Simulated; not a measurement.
Program: an electronic-structure code. Geometries: PBE0-D4/def2-TZVP. ΔE: electronic, gas phase. CCSD(T)/CBS is the MP2 limit (def2-TZVPP, def2-QZVPP) plus CCSD(T) − MP2 in def2-TZVPP, frozen cores. def2 core potentials past Kr. For In outer-core shells are correlated without core-valence functions, which leaves a few kJ/mol of doubt a bond. Each species was taken in one conformer, which may not be the lowest.

Consider the redistribution: `[CH3][In]([F])[Cl]` + `[SiH3]BO[SiH3]` → `[F][In]([Cl])[O][SiH3]` + `CB[SiH3]`.

| species | CCSD(T)/CBS(def2) energy (Eh) |
| --- | --- |
| `[CH3][In]([F])[Cl]` | -789.33016 |
| `[SiH3]BO[SiH3]` | -682.38605 |
| `[F][In]([Cl])[O][SiH3]` | -1115.57293 |
| `CB[SiH3]` | -356.10570 |

**Question.** Work out ΔE.

**Answer.** ΔE = (-1115.57293) + (-356.10570) − (-789.33016) − (-682.38605) = 0.03758 Eh = +98.7 kJ/mol.

Largest T1 diagnostic among the species: 0.015.

Leaving LDA and LC-ωPBE aside and taking each functional with its dispersion term where it has one, the values, not all of them listed here, spread over 16.4 kJ/mol, from B97M-V to BLYP-D4. LDA lies +10.7 kJ/mol from PBE without D4. At CCSD(T), def2-SVP lies +3.5 kJ/mol from the extrapolated value and def2-TZVPP +4.2 kJ/mol.

Wall-clock times of runs on species here (7 to 11 atoms): BLYP-D4/def2-TZVPP single point (4 runs), 1.8 to 2.9 s each; CCSD(T)/def2-TZVPP single point (4 runs), 52 s to 9.7 min each. They ran on 2 to 4 threads of Arm Neoverse V2 (where recorded). Some hosts were shared, and the program was a development build.
